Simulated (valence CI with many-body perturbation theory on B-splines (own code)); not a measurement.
# E1 line list for Cn¹⁰⁶⁺

Computed by relativistic CI+MBPT: four valence electrons over a frozen Dirac-Fock core [He], a basis of 11 s, 11 p, 9 d, 7 f, 5 g, 2 h, 1 i functions for each j, with the one-electron correlation potential Σ1 (screened to all orders), the two-electron term Σ2, the three-electron term Σ3, Breit, model QED; selected single and double excitations, second order for the rest (own B-spline code, finite nucleus).

No measured spectrum was set against this ion. As an estimate, large intervals hold to a few tenths of a per cent, small ones and those within an open d or f shell to about a per cent. Among the levels kept, up to 270 cm⁻¹ of a level comes from second order outside the variational space, and about a tenth of that is noise between levels of different J, which matters for small intervals. The start configuration was taken from a lighter ion of the sequence.

Lines 51 to 100 of 206 in falling wavelength, among levels below 316810 × 10³ cm⁻¹, chosen from the strongest by gf and those to the six lowest levels. Wavelengths and rates use the calculated energies. Electric multipoles are in the length gauge, E1 and E2 with the static RPA response of the core. Weak lines are less certain than strong ones. Lines between different terms over intervals too small for the method are left out, as are lines whose strength nearly cancels. The highest levels of a list are the least certain.

Levels are named by their leading jj configuration (3d3/2^4 stands for four electrons in 3d with j = 3/2), which in mixed levels can hold well under half, so a name can repeat and another be missing. Letters in brackets count levels of one name in rising energy.

```tsv
λ vac (Å)	Upper	Lower	A (s⁻¹)	S (a.u.)
17.92	(2p1/2^2 2p3/2^2) J=0	(2s 2p1/2 2p3/2^2) J=1 [b]	2.70e+11	7.65e-04
17.83	(2p1/2^2 2p3/2^2) J=0	(2s 2p1/2 2p3/2^2) J=1 [a]	2.47e+10	6.90e-05
17.70	(2s 2p1/2^2 2p3/2) J=1	(2s^2 2p1/2 2p3/2) J=2	1.03e+11	8.50e-04
17.49	(2s 2p1/2^2 2p3/2) J=1	(2s^2 2p1/2 2p3/2) J=1	2.14e+10	1.69e-04
16.08	(2p1/2^2 2p3/2^2) J=2	(2s 2p1/2 2p3/2^2) J=3	1.88e+11	1.94e-03
15.86	(2s 2p1/2^2 3d5/2) J=3	(2s 2p1/2^2 3p3/2) J=2	1.62e+12	2.23e-02
15.72	(2s 2p1/2^2 3d5/2) J=2	(2s 2p1/2^2 3p3/2) J=1	1.56e+12	1.50e-02
15.66	(2s^2 2p1/2 3d5/2) J=2	(2s^2 2p1/2 3p3/2) J=1	1.59e+12	1.51e-02
15.59	(2s^2 2p1/2 3d5/2) J=3	(2s^2 2p1/2 3p3/2) J=2	1.74e+12	2.28e-02
15.59	(2s^2 2p1/2 3d5/2) J=2	(2s^2 2p1/2 3p3/2) J=2	1.92e+11	1.79e-03
15.38	(2p1/2^2 2p3/2^2) J=2	(2s 2p1/2 2p3/2^2) J=2 [a]	5.18e+10	4.66e-04
15.38	(2s 2p1/2^2 3d5/2) J=2	(2s 2p1/2^2 3p3/2) J=2	1.87e+11	1.68e-03
10.44	(2s 2p1/2^2 3d5/2) J=2	(2s^2 2p1/2 3d3/2) J=1	1.04e+10	2.93e-05
10.42	(2s 2p1/2^2 3d5/2) J=3	(2s^2 2p1/2 3d3/2) J=2	7.07e+08	2.77e-06
10.22	(2s 2p1/2^2 3d5/2) J=2	(2s^2 2p1/2 3d3/2) J=2	7.30e+07	1.92e-07
4.393	(2s^2 2p1/2 3p3/2) J=1	(2s 2p1/2^2 3p1/2) J=0	2.06e+11	2.59e-05
4.383	(2s^2 2p1/2 3p3/2) J=2	(2s 2p1/2^2 3p1/2) J=1	7.39e+10	1.54e-05
4.378	(2s^2 2p1/2 3p3/2) J=1	(2s 2p1/2^2 3p1/2) J=1	5.05e+10	6.27e-06
4.086	(2s^2 2p1/2 3d3/2) J=1	(2s 2p1/2^2 3s) J=0	1.82e+12	1.84e-04
3.999	(2s^2 2p1/2 3d3/2) J=2	(2s 2p1/2^2 3s) J=1	2.35e+10	3.70e-06
3.965	(2s^2 2p1/2 3d3/2) J=1	(2s 2p1/2^2 3s) J=1	2.50e+11	2.31e-05
3.671	(2s^2 2p1/2 3d3/2) J=1	(2s^2 2p1/2 3p1/2) J=0	6.39e+13	4.68e-03
3.612	(2s 2p3/2^3) J=2	(2s 2p1/2^2 3s) J=1	5.33e+08	6.20e-08
3.611	(2s 2p1/2^2 3p3/2) J=1	(2s 2p1/2^2 3s) J=0	9.25e+13	6.45e-03
3.597	(2s 2p1/2^2 3d3/2) J=1	(2s 2p1/2^2 3p1/2) J=0	7.09e+13	4.88e-03
3.586	(2s 2p1/2^2 3d3/2) J=1	(2s 2p1/2^2 3p1/2) J=1	3.62e+13	2.47e-03
3.586	(2s 2p1/2^2 3d3/2) J=2	(2s 2p1/2^2 3p1/2) J=1	1.06e+14	1.21e-02
3.568	(2s^2 2p1/2 3d3/2) J=2	(2s^2 2p1/2 3p1/2) J=1	1.08e+14	1.21e-02
3.542	(2s^2 2p1/2 3d3/2) J=1	(2s^2 2p1/2 3p1/2) J=1	3.75e+13	2.47e-03
3.538	(2s^2 2p1/2 3p3/2) J=2	(2s^2 2p1/2 3s) J=1	1.52e+14	1.66e-02
3.535	(2s 2p3/2^3) J=1	(2s 2p1/2^2 3s) J=0	4.16e+08	2.72e-08
3.534	(2s 2p1/2^2 3p3/2) J=2	(2s 2p1/2^2 3s) J=1	1.52e+14	1.66e-02
3.534	(2s^2 2p1/2 3p3/2) J=1	(2s^2 2p1/2 3s) J=1	5.13e+13	3.35e-03
3.533	(2s^2 2p1/2 3p3/2) J=1	(2s^2 2p1/2 3s) J=0	1.02e+14	6.65e-03
3.517	(2s 2p1/2^2 3p3/2) J=1	(2s 2p1/2^2 3s) J=1	5.21e+13	3.36e-03
3.283	(2s 2p1/2^2 3p3/2) J=1	(2s^2 2p1/2 3p1/2) J=0	4.69e+12	2.46e-04
3.274	(2s^2 2p1/2 3d5/2) J=2	(2s 2p1/2^2 3s) J=1	3.96e+11	3.43e-05
3.194	(2s 2p1/2^2 3p3/2) J=2	(2s^2 2p1/2 3p1/2) J=1	6.64e+10	5.33e-06
3.180	(2s 2p1/2^2 3p3/2) J=1	(2s^2 2p1/2 3p1/2) J=1	3.29e+11	1.56e-05
3.000	(2s 2p1/2^2 3d3/2) J=1	(2s^2 2p1/2 3s) J=1	4.68e+10	1.87e-06
3.000	(2s 2p1/2^2 3d3/2) J=2	(2s^2 2p1/2 3s) J=1	1.53e+11	1.02e-05
2.999	(2s 2p1/2^2 3d3/2) J=1	(2s^2 2p1/2 3s) J=0	2.51e+11	1.00e-05
2.987	(2s 2p1/2^2 3d5/2) J=2	(2s 2p1/2^2 3p1/2) J=1	6.33e+10	4.17e-06
2.569	(2s 2p1/2^2 3d5/2) J=2	(2s^2 2p1/2 3s) J=1	2.02e+10	8.43e-07
1.699	(2s 2p1/2^2 3p1/2) J=1	(2p1/2^2 2p3/2^2) J=0	9.41e+09	6.84e-08
1.671	(2s 2p1/2^2 3p1/2) J=1	(2p1/2^2 2p3/2^2) J=2	1.17e+10	8.07e-08
1.664	(2s^2 2p1/2 3p1/2) J=1	(2s 2p1/2 2p3/2^2) J=1 [b]	1.20e+10	8.18e-08
1.662	(2s^2 2p1/2 3p1/2) J=1	(2s 2p1/2 2p3/2^2) J=2 [b]	1.46e+10	9.93e-08
1.655	(2s^2 2p1/2 3p1/2) J=1	(2s 2p1/2 2p3/2^2) J=0	4.97e+09	3.34e-08
1.636	(2s^2 2p1/2 3p1/2) J=0	(2s 2p1/2 2p3/2^2) J=1 [a]	2.81e+10	6.08e-08
```

The run behind this took 3 min on one thread of Arm Neoverse V1. The host was shared, so the time is rough.
